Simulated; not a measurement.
Values are calculated unless marked as measured or tabulated.
All-electron atom: Np in [Rn] 5f(up 3.5, down 0.5) 6d(up 0.5, down 0.5) 7s2 (fractional occupations, a model configuration).

Level of theory: scalar-relativistic Kohn-Sham, BLYP, spin-polarised, spherical densities, finite nucleus; Fermi nuclear charge, rms radius 5.7436 fm (a radial shooting solver on a logarithmic mesh with Libxc functionals).

Energy parts (hartree):
| part | energy |
|---|---|
| total | -28749.6114 |
| kinetic | 33918.2409 |
| electron-nucleus | -72867.3340 |
| Hartree | 10681.6779 |
| exchange-correlation | -482.1962 |

Orbitals (lengths in bohr, moments of r in powers of bohr; <r^-3> diverges for s and p1/2; r(90%) holds 90 % of the orbital's charge):
\begin{tabular}{lrrrrrr}
orbital & occ. & eigenvalue (hartree) & <r> & <r^-3> & r(90%) & <r^4> \\ \hline
1s up & 1 & -4374.425 & 0.01344 & - & 0.0249 & 1.850e-07 \\
1s down & 1 & -4374.425 & 0.01344 & - & 0.0249 & 1.850e-07 \\
2s up & 1 & -821.4411 & 0.05640 & - & 0.0882 & 0.00002520 \\
2s down & 1 & -821.4409 & 0.05640 & - & 0.0882 & 0.00002520 \\
2p up & 3 & -680.4089 & 0.05269 & 49740 & 0.0862 & 0.00002316 \\
2p down & 3 & -680.4087 & 0.05269 & 49740 & 0.0862 & 0.00002316 \\
3s up & 1 & -208.1808 & 0.1455 & - & 0.214 & 0.0008881 \\
3s down & 1 & -208.1704 & 0.1455 & - & 0.214 & 0.0008880 \\
3p up & 3 & -169.1133 & 0.1500 & 12120 & 0.224 & 0.001067 \\
3p down & 3 & -169.1025 & 0.1500 & 12120 & 0.224 & 0.001066 \\
3d up & 5 & -135.6507 & 0.1365 & 1334 & 0.211 & 0.0008246 \\
3d down & 5 & -135.6423 & 0.1365 & 1334 & 0.211 & 0.0008245 \\
4s up & 1 & -53.41022 & 0.3148 & - & 0.450 & 0.01785 \\
4s down & 1 & -53.40329 & 0.3148 & - & 0.450 & 0.01786 \\
4p up & 3 & -40.64594 & 0.3394 & 3203 & 0.490 & 0.02491 \\
4p down & 3 & -40.64015 & 0.3394 & 3203 & 0.490 & 0.02490 \\
4d up & 5 & -27.95440 & 0.3520 & 322.1 & 0.520 & 0.03122 \\
4d down & 5 & -27.94807 & 0.3520 & 322.0 & 0.520 & 0.03120 \\
4f up & 7 & -14.57375 & 0.3474 & 72.28 & 0.538 & 0.03541 \\
4f down & 7 & -14.56369 & 0.3473 & 72.28 & 0.537 & 0.03534 \\
5s up & 1 & -11.96337 & 0.6533 & - & 0.921 & 0.3184 \\
5s down & 1 & -11.92876 & 0.6525 & - & 0.920 & 0.3168 \\
5p up & 3 & -7.99574 & 0.7359 & 766.4 & 1.05 & 0.5267 \\
5p down & 3 & -7.94982 & 0.7348 & 770.2 & 1.04 & 0.5235 \\
5d up & 5 & -3.85909 & 0.8624 & 62.96 & 1.25 & 1.076 \\
5d down & 5 & -3.80179 & 0.8608 & 63.37 & 1.25 & 1.071 \\
5f up & 3.5 & -0.17287 & 1.398 & 6.221 & 2.27 & 14.52 \\
5f down & 0.5 & -0.11592 & 1.443 & 6.051 & 2.38 & 19.27 \\
6s up & 1 & -1.84992 & 1.434 & - & 2.04 & 7.570 \\
6s down & 1 & -1.79126 & 1.441 & - & 2.05 & 7.753 \\
6p up & 3 & -0.89323 & 1.775 & 124.1 & 2.56 & 18.95 \\
6p down & 3 & -0.84903 & 1.794 & 120.3 & 2.60 & 19.96 \\
6d up & 0.5 & -0.08439 & 3.195 & 3.909 & 5.10 & 313.7 \\
6d down & 0.5 & -0.06998 & 3.375 & 3.408 & 5.45 & 409.1 \\
7s up & 1 & -0.15614 & 3.975 & - & 5.85 & 505.4 \\
7s down & 1 & -0.14974 & 4.049 & - & 5.96 & 544.9 \\
\end{tabular}

The highest occupied level is 6d down at -1.904 eV. Summed over all electrons, <r^2> = 103.5 bohr^2, which gives a Langevin (diamagnetic) susceptibility term of -82 x 10^-6 cm^3/mol. The spin density at the nucleus is 0.32 e/bohr^3 (1s 0.03, 2s -0.84, 3s -6.66, 4s 6.52, 5s -29.18, 6s 21.68, 7s 8.78). The density falls to 0.001 e/bohr^3 at r = 5.33 bohr. Spin moment in Bohr magnetons: 3. The electron density at the nucleus is 7.47e+06 e/bohr^3 (large components only).

Time and hardware: the calculation behind this needed 0.39 s of wall time on one thread (processor not recorded).
